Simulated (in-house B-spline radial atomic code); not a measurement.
# RPA and G0W0 on TPSS: Rf V (Rf4+)

Configuration [Rn] 5f14, mean-field start TPSS. Computed with an all-electron radial atomic-structure program (B-spline basis): all electrons, scalar-relativistic (spin-free one-electron X2C), finite nucleus, each spin shell either full or empty, empty states to l = 9 with an (l + 1/2)⁻⁴ tail; G0W0 by contour deformation at full frequency.

Without the two-electron picture change, the correlation of inner shells comes somewhat too large for so heavy an element.

Command:
```bash
python run_gw.py task.json out
```
Settings (radii: box in bohr, nucleus in fm):
```
Z                        104
electrons                100
configuration            [Rn] 5f14
hamiltonian              x2c
method                   tpss,tpss
lmax                     9
rms_radius               5.95324
spin_polarised           False
box_radius               11.96
intervals                67
```

Time taken, with all properties: 4.3 s on 1 thread of Intel(R) Xeon(R) 6975P-C, on a shared host.

Energies (hartree):

| term | value |
| --- | --- |
| mean-field total | -38524.27494 |
| Hartree-Fock functional on these orbitals | -38514.11316 |
| direct second order | -11.33 |
| second-order exchange | 2.7138 |
| SOSEX correction | 2.5405 |

Question: What is the RPA correlation energy, and what remains with SOSEX?

Answer: RPA gives -9.8409 hartree (-2.68 eV per electron); RPA + SOSEX gives -7.3004, and the second-order doubles -8.6165 hartree (no singles). SOSEX takes back 26 % of the RPA value.

Quasi-particle levels (eV):

| level | occupied | mean field | Σx - vxc | Σc | QP weight | G0W0 |
| --- | --- | --- | --- | --- | --- | --- |
| 5f | yes | -55.86 | -11.02 | ? | ? | ? |
| 6p | yes | -72.12 | -8.00 | -0.53 | 0.936 | -80.64 |
| 6d | no | -35.59 | 6.12 | -1.53 | 0.972 | -31.00 |

G0W0 = mean field + (Σx - vxc) + Σc, with Σc (partial-wave tail included) taken at the quasi-particle energy. Only the outer levels were computed. Levels of low weight are left out.

Question: Where does G0W0 put 5f?

Answer: At -65.44 eV, with Σc = 1.44 eV and a quasi-particle weight of 0.928. The tabulated removal energy is 64 ± 1.9 eV (NIST, tabulated theory); the calculation leaves out spin-orbit coupling, Breit and QED terms, and what these don't explain is the method's own error.
